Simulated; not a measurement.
Program: an electronic-structure code. Geometries: PBE0-D4/def2-TZVP. ΔE: electronic, gas phase. CBS: MP2 limit from def2 TZ/QZ plus the TZ coupled-cluster correction, frozen cores. This one scheme is used for every species. Functionals use def2-TZVPP. B3LYP here is the variant with VWN-RPA as its local correlation; programs differ in this. Elements past krypton have def2 core potentials. For In outer-core shells are correlated without core-valence functions, which leaves a few kJ/mol of doubt a bond. Each species was taken in one conformer, which may not be the lowest.

`[CH3][In]([NH2])[Cl]` + H₂ → `[CH3][InH][Cl]` + NH₃  (hydrogenolysis of the In–N bond)

```
             level  ΔE (kcal/mol)  difference from CCSD(T)/CBS
         revPBE-D4           -1.4                         -1.2
          B3LYP-D4           -2.2                         -2.0
      CAM-B3LYP-D4           -2.7                         -2.5
           ωB97M-V           -2.6                         -2.4
            B2PLYP           -1.8                         -1.6
            revPBE           -3.1                         -2.9
              PBE0           -4.0                         -3.8
             B3LYP           -3.6                         -3.4
           r2SCAN0           -3.3                         -3.1
             BHLYP           -4.7                         -4.5
RPA@PBE/def2-TZVPP           -1.5                         -1.3
       HF/def2-SVP           -8.7                         -8.5
     HF/def2-TZVPP           -6.7                         -6.5
    MP2/def2-TZVPP            0.7                          0.9
     HF/def2-QZVPP           -6.7                         -6.5
    MP2/def2-QZVPP            1.4                          1.6
       CCSD(T)/CBS           -0.2                            0
```

Largest T1 diagnostic among the species: 0.013.

The D4 term adds +1.4 kcal/mol with B3LYP and +0.8 kcal/mol with PBE0; it sums over pairs of atoms, weighted by their polarisabilities, and B3LYP, whose exchange is more repulsive, gets the larger term. At CCSD(T), def2-SVP lies −2.4 kcal/mol from the extrapolated value and def2-TZVPP −1.2 kcal/mol.

CCSD(T)/CBS has its own doubt, a few kJ/mol and more with outer-core shells, so smaller differences from it don't rank the levels.

Wall times of runs on species here (2 to 9 atoms): CCSD(T)/def2-SVP single point (4 runs), 0.1 to 4.7 s each; revPBE-D4/def2-TZVPP single point (4 runs), 0.1 to 2.1 s each; B3LYP-D4/def2-TZVPP single point (4 runs), 0.1 to 4.2 s each; wB97M-V/def2-TZVPP single point (4 runs), 0.15 to 11 s each; CCSD(T)/def2-TZVPP single point (4 runs), 0.1 s to 2.1 min each; PBE0-D4/def2-TZVP vibrational analysis (4 runs), 0.15 s to 2 min each. They ran on 2 to 4 threads of AMD EPYC 7R13 (where recorded). Some hosts were shared, so the times are rough. The program was a development build.
